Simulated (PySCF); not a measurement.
C₃H₁₁PSSi.
SMILES with atom numbers: `[CH3:1][S:2][CH2:3][P:4]([CH3:5])[SiH3:6]` (hydrogens: H7, H8, H9 on C1; H10, H11 on C3; H12, H13, H14 on C5; H15, H16, H17 on Si6)

The same species was optimised twice, with GFN2-xTB and with PBE0-D3(BJ)/def2-SVP (PySCF), and the same property calculations (PySCF, gas phase) were run on both structures.

| coordinate | GFN2-xTB | PBE0-D3(BJ)/def2-SVP | change |
| --- | --- | --- | --- |
| P4–Si6 (Å) | 2.245 | 2.267 | +0.022 |
| P4–C5 (Å) | 1.851 | 1.860 | +0.009 |
| C3–P4 (Å) | 1.867 | 1.874 | +0.007 |
| C1–S2 (Å) | 1.812 | 1.805 | -0.007 |
| S2–C3 (Å) | 1.813 | 1.808 | -0.005 |
| C3–P4–C5 (°) | 96.8 | 99.9 | +3.1 |
| C1–S2–C3 (°) | 99.0 | 100.8 | +1.8 |
| C3–P4–Si6 (°) | 98.8 | 97.2 | -1.6 |
| C5–P4–Si6 (°) | 99.8 | 99.6 | -0.2 |
| S2–C3–P4 (°) | 112.8 | 112.9 | +0.1 |
| C1–S2–C3–P4 (°) | 62 | 61 | -1 |
| S2–C3–P4–C5 (°) | 168 | 155 | -13 |

Rotational constants: A = 2569, B = 1155, C = 962.6 MHz (GFN2-xTB) against A = 2530, B = 1200, C = 996.1 MHz (PBE0-D3(BJ)/def2-SVP). Point groups within 0.08 Å: C1 and C1.

On the GFN2-xTB structure: isotropic polarisability (au) 112.2 [wB97X-D/def2-SVPD]; HOMO (eV) -8.09 [wB97X-D/def2-SVPD]; LUMO (eV) 1.80 [wB97X-D/def2-SVPD]; dipole (D) 1.48 [wB97X-D/def2-SVPD]; HOMO (eV) -6.30 [PBE0/pcSseg-1]; LUMO (eV) 0.31 [PBE0/pcSseg-1]; dipole (D) 1.44 [PBE0/pcSseg-1]; GIAO shielding of C1 (ppm) 166.0 [PBE0/pcSseg-1]; GIAO shielding of S2 (ppm) 559.5 [PBE0/pcSseg-1]; GIAO shielding of C3 (ppm) 148.1 [PBE0/pcSseg-1]; GIAO shielding of P4 (ppm) 460.3 [PBE0/pcSseg-1]; GIAO shielding of C5 (ppm) 176.4 [PBE0/pcSseg-1]; GIAO shielding of Si6 (ppm) 419.8 [PBE0/pcSseg-1].

Problem. What do these properties become on the PBE0-D3(BJ)/def2-SVP structure?

Solution. 
| property | level | on GFN2-xTB | on PBE0-D3(BJ)/def2-SVP | change |
| --- | --- | --- | --- | --- |
| isotropic polarisability (au) | wB97X-D/def2-SVPD | 112.2 | 114.1 | +1.9 |
| HOMO (eV) | wB97X-D/def2-SVPD | -8.09 | -8.13 | -0.04 |
| LUMO (eV) | wB97X-D/def2-SVPD | 1.80 | 1.74 | -0.06 |
| dipole (D) | wB97X-D/def2-SVPD | 1.48 | 1.35 | -0.13 |
| energy, GFN2-xTB geometry as zero (kcal/mol) | wB97X-D/def2-SVPD | 0.0 | -1.8 | -1.8 |
| HOMO (eV) | PBE0/pcSseg-1 | -6.30 | -6.37 | -0.07 |
| LUMO (eV) | PBE0/pcSseg-1 | 0.31 | 0.26 | -0.05 |
| dipole (D) | PBE0/pcSseg-1 | 1.44 | 1.34 | -0.10 |
| energy, GFN2-xTB geometry as zero (kcal/mol) | PBE0/pcSseg-1 | 0.0 | -1.5 | -1.5 |
| GIAO shielding of C1 (ppm) | PBE0/pcSseg-1 | 166.0 | 166.0 | 0.0 |
| GIAO shielding of S2 (ppm) | PBE0/pcSseg-1 | 559.5 | 542.6 | -16.9 |
| GIAO shielding of C3 (ppm) | PBE0/pcSseg-1 | 148.1 | 149.4 | +1.3 |
| GIAO shielding of P4 (ppm) | PBE0/pcSseg-1 | 460.3 | 437.9 | -22.4 |
| GIAO shielding of C5 (ppm) | PBE0/pcSseg-1 | 176.4 | 174.1 | -2.3 |
| GIAO shielding of Si6 (ppm) | PBE0/pcSseg-1 | 419.8 | 416.1 | -3.7 |

The heavy atoms differ by 0.173 Å rms after alignment. Among bonds between heavy atoms P4–Si6 changes most (+0.022 Å). Changes are differences of the printed values. Neither structure is proved a minimum here.

Shape of the structure used: `[CH3:1][S:2][CH2:3][P:4]([CH3:5])[SiH3:6]`: C1–S2–C3–P4 61°, S2–C3–P4–C5 155°.

wB97X-D is run here without its empirical dispersion term; that term would change no orbital, density or response property at a fixed geometry.

Wall time of the runs with 17 atoms in the input: PBE0/pcSseg-1 NMR shielding (2 runs), 23 to 68 s each; TDDFT wB97X-D/def2-SVPD (2 runs), 44 s to 2.4 min each; PBE0-D3(BJ)/def2-SVP geometry optimisation, 97 s. They ran on one thread of Arm Neoverse V1 or Arm Neoverse V2 (where recorded). This isn't a like-for-like benchmark. Some hosts were shared with other jobs, which can slow a run.
